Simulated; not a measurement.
Polarisability of the lithium ion Li+, [He], at imaginary frequency. Calculated with a radial shooting solver on a logarithmic mesh with Libxc functionals: scalar-relativistic Kohn-Sham, LB94 model potential, spin-polarised, spherical densities, finite nucleus; Fermi nuclear charge, rms radius 2.444 fm. Response by self-consistent Sternheimer equations with the Hartree and adiabatic LDA kernel, the relativistic mass of each level held fixed and spin-orbit coupling left out.

w (hartree),alpha1(iw) (bohr^3),alpha2(iw) (bohr^5)
0.00266,0.1984,0.1225
0.0143,0.1984,0.1225
0.0360,0.1984,0.1225
0.0697,0.1983,0.1224
0.118,0.1980,0.1223
0.186,0.1974,0.1221
0.280,0.1961,0.1216
0.413,0.1935,0.1205
0.605,0.1883,0.1184
0.892,0.1779,0.1139
1.35,0.1578,0.1048
2.12,0.1228,0.08712
3.59,0.07482,0.05833
6.94,0.03007,0.02575
17.5,0.005957,0.005366

Static values: alpha1 = 0.1984 bohr^3 (0.02940 angstrom^3; uncoupled 0.2123), alpha2 = 0.1225 bohr^5, alpha3 = 0.1836 bohr^7. C6 = 0.08162, C8 = 0.2793, triple-dipole C9 = 0.01190 atomic units. One-pole (London) frequency 4 C6 / (3 alpha1^2) = 2.765 hartree, against 2.654 for minus the highest occupied eigenvalue.

The calculation behind this took 0.08 s (wall time) on one thread (processor not recorded).
